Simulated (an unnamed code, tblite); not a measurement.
Cost and result up the ladder for trans-Ge(py)2F4 (C₁₀H₁₀F₄GeN₂) (27 atoms). Charge 0, multiplicity 1. Geometry: PBE-D4/def2-SVP.

```
atom    x (Å)    y (Å)    z (Å)
 Ge1   0.0047   0.0039   0.0052
  N2  -0.9917   1.7540  -0.4052
  C3  -0.9561   2.2544  -1.6537
  C4  -1.6271   3.4395  -1.9711
  C5  -2.3423   4.1023  -0.9618
  C6  -2.3645   3.5615   0.3331
  C7  -1.6703   2.3727   0.5783
  H8  -0.3733   1.6682  -2.3791
  H9  -1.5865   3.8324  -2.9970
 H10  -2.8806   5.0367  -1.1835
 H11  -2.9135   4.0520   1.1494
 H12  -1.6323   1.8777   1.5597
 N13   0.9978  -1.7489   0.4122
 C14   0.3542  -2.9204   0.2580
 C15   0.9985  -4.1331   0.5214
 C16   2.3339  -4.1093   0.9524
 C17   2.9842  -2.8752   1.1066
 C18   2.2779  -1.7019   0.8239
 H19  -0.6884  -2.8428  -0.0832
 H20   0.4559  -5.0801   0.3896
 H21   2.8661  -5.0490   1.1667
 H22   4.0296  -2.8164   1.4417
 H23   2.7059  -0.6930   0.9164
 F24   1.4433   0.6087  -0.8993
 F25  -1.4343  -0.6017   0.9093
 F26  -0.6460  -0.7201  -1.5142
 F27   0.6547   0.7277   1.5242
```

The unnamed code on 2 threads of AMD EPYC 7R13 on a shared host and a share (18 GiB) of an NVIDIA H100 80GB HBM3; xTB runs through tblite. Times are rough, summed over both states, and most runs start from the orbitals of an earlier one. PBE0-D4/def2-TZVP serves as the yardstick here, not as an exact answer. The other state is a triplet.

The xTB rows come from tblite. Single mean-field runs in def2-TZVP are fitted with def2-universal-jkfit. HOMO above LUMO, or a gap near zero within one spin, warns that the state may not be the lowest or that an electron is smeared out.

xTB has no spin-polarisation term.

```
                            level  functions  wall time  vertical triplet (eV)  difference from PBE0-D4/def2-TZVP (eV)                                  remarks
                         GFN2-xTB         83          –                   3.64                                   -0.53                                        –
                         GFN1-xTB         93          –                   3.74                                   -0.44                                        –
                PBE0-D4/def2-TZVP        604      8.6 s                   4.18                                    0.00                                        –
   PBE-D4/def2-TZVP (with forces)        604      8.8 s                   4.19                                    0.02  gap within one spin near zero (triplet)
r2SCAN-D4/def2-TZVP (with forces)        604       12 s                   4.08                                   -0.10                                        –
```
